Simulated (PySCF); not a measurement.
Core binding energy against partial charge

Species: C₅H₁₀F₃P.
Geometry (PBE0-D3(BJ)/def2-SVP, Å), atoms numbered from 1 in this order:
```
atom  x, y, z in Å
C1     2.9263    0.5974   -0.0682
C2     2.0409   -0.3533   -0.8610
P3     0.3403    0.3382   -1.1821
C4    -0.4288   -0.0165    0.4852
C5    -1.8699    0.4433    0.6523
C6    -2.8720   -0.3508   -0.1437
F7    -2.7167   -0.1812   -1.4627
F8    -2.7689   -1.6640    0.0978
F9    -4.1211    0.0150    0.1587
H10    3.9425    0.1896    0.0490
H11    3.0107    1.5749   -0.5682
H12    2.5323    0.7788    0.9445
H13    2.4825   -0.5397   -1.8541
H14    1.9675   -1.3333   -0.3600
H15   -0.1705   -0.7989   -1.8754
H16    0.1854    0.5365    1.2133
H17   -0.3401   -1.0844    0.7416
H18   -2.1785    0.3577    1.7056
H19   -1.9917    1.4979    0.3600
```

Binding energies: PySCF 2.14.0, delta-SCF UKS SCAN, pcX-2 on the ionised atom, pcseg-1 elsewhere, spin-free X2C. Charges: PBE0/pcSseg-1 ground-state density, for the ionised atom.

```tsv
atom	environment	C 1s (eV)	Mulliken (e)	IAO (e)	Hirshfeld (e)	ESP (e)
C2	sp3 carbon bound to phosphorus	290.60	-0.494	-0.425	-0.108	+0.053
C1	methyl carbon	290.81	-0.293	-0.407	-0.117	-0.266
C4	sp3 carbon bound to phosphorus	290.89	-0.504	-0.434	-0.116	-0.084
C5	chain CH2 carbon	291.64	-0.277	-0.301	-0.096	-0.415
C6	CF3 carbon	298.09	+0.781	+0.809	+0.259	+0.630
```

Problem. Give the correlation coefficient and slope of binding energy on charge for each scheme.

Solution. IAO: r = 1.00, slope 5.9 eV per e; Hirshfeld: r = 1.00, slope 19.3 eV per e; Mulliken: r = 0.99, slope 5.9 eV per e; ESP: r = 0.84, slope 6.7 eV per e. On 5 points no scheme stands out.

Problem. The point-charge model writes a binding energy as kq + V + constant, with V the potential of the other atoms' charges at the site. What does it give with the ESP charges?

Solution. V = Σ 14.40 eV Å × q/r over all other atoms: -1.01 eV at C2, +3.55 eV at C1, +0.77 eV at C4, +6.53 eV at C5, -8.16 eV at C6. Fitting binding energy − V to q gives k = 20.4 eV per e and leaves an rms residual of 1.12 eV, against 1.53 eV for the fit on q alone. The model has no term for differences in relaxation between sites.

The structure is a single PBE0-D3(BJ)/def2-SVP conformer in the gas phase; no vibrational or solvent corrections.

Run times: of two timed runs behind this (inputs of 19 atoms), the shorter took 41 s of wall time and the longer 2.6 min, on one thread of Intel Xeon Platinum 8559C. For example: PBE0/pcSseg-1 NMR shielding, 41 s. The hosts were shared, so the times are rough.
